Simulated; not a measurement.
Problem. All-electron atom: At42+ in [Kr] 4d7 (the NIST ground configuration). Calculated with a radial shooting solver on a logarithmic mesh with Libxc functionals: non-relativistic Kohn-Sham, PBE, spin-polarised, spherical densities, point nucleus; open shells are filled with parallel spins first (spin-orbit coupling, left out, can overturn this in heavy ions); relativity is left out, which matters for an element this heavy. Some entries of the table are withheld. Estimate them.

orbital,occ.,eigenvalue (hartree),<r> (bohr),<r^2> (bohr^2)
1s up,1,-3198.692,0.01780,0.0004234
1s down,1,-3198.689,0.01780,0.0004234
2s up,1,-601.6328,0.07473,0.006542
2s down,1,-601.4750,0.07473,0.006542
2p up,3,-582.6823,0.06309,0.004816
2p down,3,-582.5610,0.06309,0.004815
3s up,1,-196.8510,0.1854,0.03909
3s down,1,-196.7687,0.1853,0.03904
3p up,3,-187.9916,0.1761,0.03575
3p down,3,-187.9107,0.1760,0.03572
3d up,5,-171.6258,0.1531,0.02721
3d down,5,-171.5081,0.1530,0.02720
4s up,1,-89.18229,0.3703,0.1538
4s down,1,-88.88112,0.3707,0.1541
4p up,3,-85.18392,(1),0.1518
4p down,3,-84.87931,(2),0.1521
4d up,5,-78.00307,0.3550,0.1438
4d down,2,-77.68947,0.3553,0.1441

Solution. 
(1) 4p up <r> (bohr): 0.3666
(2) 4p down <r> (bohr): 0.3670

Cost: the run behind this took 0.19 s on one thread (processor not recorded).
